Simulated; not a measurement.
PBE against CAM-B3LYP for WH6, multiplicity 1. Each level is taken at its own relaxed geometries (where no basis is named, def2-TZVP with def2 ECPs; correlated levels with the program's default frozen cores; DFT functionals carry a dispersion term only where D3 is named).

The structure compared is the lowest at CAM-B3LYP among those that both levels reach and that pass the checks made (modes over 15 cm⁻¹, clear bonding, no singlet with degenerate open orbitals and, where defined, T1 under 0.022 for singlets or 0.03 for open shells and <S²> within 0.1 of the pure value). Its geometry at CAM-B3LYP:

```xyz
7

W      0.0000     0.0000     0.2480
H      0.0000     0.0000     1.9810
H      1.5269     0.0000    -0.4458
H      0.4718     1.4522    -0.4458
H     -1.2354     0.8975    -0.4458
H     -1.2354    -0.8975    -0.4458
H      0.4718    -1.4522    -0.4458
```
Charge 0, spin multiplicity 1.

```tsv
quantity	HF	PBE	CAM-B3LYP	MP2	PBE − CAM-B3LYP
six-coordinate with largest angles of 120° and 120° (C3v) above six-coordinate with largest angles of 120° and 120° (C5v) [sorted bond angles differing by up to 47°] (kcal/mol)	-0.3	-0.2	0.2	-0.8	-0.4
mean W–H bond (Å)	1.688	1.695	1.686	1.684	+0.008
highest mode (cm⁻¹)	2171	2026	2104	2130	-78
harmonic zero-point energy (kcal/mol)	29.13	28.19	28.77	29.08	-0.58
```

Rows whose sign PBE reverses: six-coordinate with largest angles of 120° and 120° (C3v) above six-coordinate with largest angles of 120° and 120° (C5v) [sorted bond angles differing by up to 47°].

Energy differences are electronic, without zero-point terms. The ab initio and DFT runs are restricted. Only some starts were tried; other isomers or loose complexes may lie lower. Modes are matched by rank, not by symmetry. CCSD(T) was run as well, but none of its ends passes the checks.

CAM-B3LYP is itself an approximate functional, so these are differences between two approximations. Differences are taken before rounding.
Like structures have the same bonds, angles within 12° and torsions within 30°; open shells and d-metal species must also agree within 0.045 Å and 12 % in the top mode, and such a diatomic may not be both longer by over 0.015 Å and stiffer by over 3 % at one level, to screen out the grossest mismatches of electronic state.
Spin–orbit coupling is left out, which matters for heavy atoms.
Bonds are judged by distance (1.2 times the sum of covalent radii, 1.32 for bridging hydrogen, 1.5 where pieces are held stiffly; atoms across a flat four-ring of two O, N, S or halogen bridges, and doubly bridged s-block atoms, are not joined).
